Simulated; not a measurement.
Species: Bk81+. Configuration: [Ne] 3s2 3p4.

All-electron calculation, scalar-relativistic Kohn-Sham, BLYP, spin-polarised, spherical densities, finite nucleus; open shells are filled with parallel spins first (spin-orbit coupling, left out, can overturn this in heavy ions); Fermi nuclear charge, rms radius 5.82 fm (estimated from 0.836 A^(1/3) + 0.57 fm). Program: a radial shooting solver on a logarithmic mesh with Libxc functionals.

Energy parts (hartree):
| part | energy |
|---|---|
| total | -23269.2617 |
| kinetic | 29483.4337 |
| electron-nucleus | -54335.3990 |
| Hartree | 1823.8686 |
| exchange-correlation | -241.1651 |

Orbitals (lengths in bohr, moments of r in powers of bohr):
| orbital | occ. | eigenvalue (hartree) | <r^2> |
|---|---|---|---|
| 1s up | 1 | -5136.664 | 0.0002246 |
| 1s down | 1 | -5136.267 | 0.0002245 |
| 2s up | 1 | -1200.052 | 0.003274 |
| 2s down | 1 | -1199.773 | 0.003273 |
| 2p up | 3 | -1029.348 | 0.002990 |
| 2p down | 3 | -1028.960 | 0.002989 |
| 3s up | 1 | -477.5704 | 0.01893 |
| 3s down | 1 | -476.4626 | 0.01894 |
| 3p up | 3 | -428.7351 | 0.01995 |
| 3p down | 1 | -427.6368 | 0.01997 |

The highest occupied level is 3p down at -11636.6 eV. The density falls to 0.001 e/bohr^3 at r = 0.43 bohr. For comparison, the ionisation energy in NIST's Atomic Spectra Database is 11380 eV (theoretical). In exact Kohn-Sham theory the highest level is minus the ionisation energy, but local and semilocal functionals leave it too shallow, through self-interaction and a potential that decays too fast; potentials with the right tail come closer. Spin moment in Bohr magnetons: 2.

Run time: the calculation behind this took 0.12 s of wall time on one thread (processor not recorded).
